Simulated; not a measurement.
Neutral roentgenium inside a hard spherical wall (all orbitals vanish at R), configuration held at [Rn] 5f14 6d10 7s1 and not refilled when levels cross. All-electron calculation, scalar-relativistic Kohn-Sham, LDA (Slater exchange, VWN5 correlation), spin-polarised, spherical densities, finite nucleus; open shells are filled with parallel spins first (spin-orbit coupling, left out, can overturn this in heavy ions); Fermi nuclear charge, rms radius 6.05 fm (estimated from 0.836 A^(1/3) + 0.57 fm). Program: a radial shooting solver on a logarithmic mesh with Libxc functionals. Eigenvalues in eV for spin up, with the zero of energy where the potential of the charges vanishes at infinity; a dash marks a level that is unbound or too diffuse for the functional's potential to be trusted. A positive occupied level is held by the wall or, in an anion where self-interaction has pushed it up, behind a barrier. The pressure on the wall is -dE/dV.

R (bohr)  E (hartree)  kinetic (hartree)    e(5f)    e(6p)   e(7s)   e(6d)  e(7p, empty)  e(7d, empty)  pressure (GPa)
free      -45759.6033          60047.678  -63.308  -56.496  -8.848  -6.767        -1.029             -               0
20        -45759.6033          60047.678  -63.308  -56.496  -8.848  -6.767        -1.029         0.986        < 0.0001
12        -45759.6033          60047.678  -63.307  -56.496  -8.848  -6.766        -0.997         2.251        < 0.0001
10        -45759.6033          60047.679  -63.303  -56.492  -8.845  -6.763        -0.919         3.125         0.00137
7         -45759.5998          60047.714  -63.126  -56.320  -8.704  -6.610        -0.152         6.756           0.254
5         -45759.5274          60048.220  -61.392  -54.684  -7.186  -5.152         3.592        16.525            11.2
4         -45759.2212          60049.919  -57.292  -50.948  -3.061  -1.667        11.384        31.817            93.3
3.5       -45758.7035          60052.450  -52.658  -46.861   2.345   2.445        20.694        47.629             302
2         -45739.8389          60131.428    5.413    5.936  116.93  70.186        183.84        260.42           29400
1.5       -45677.5488          60368.654   93.493   113.52  370.27  212.50        495.33        615.92          272000

Cost: 10 timed runs behind this took 0.38 to 0.44 s of wall time each (median 0.42 s), on one thread (processor not recorded).
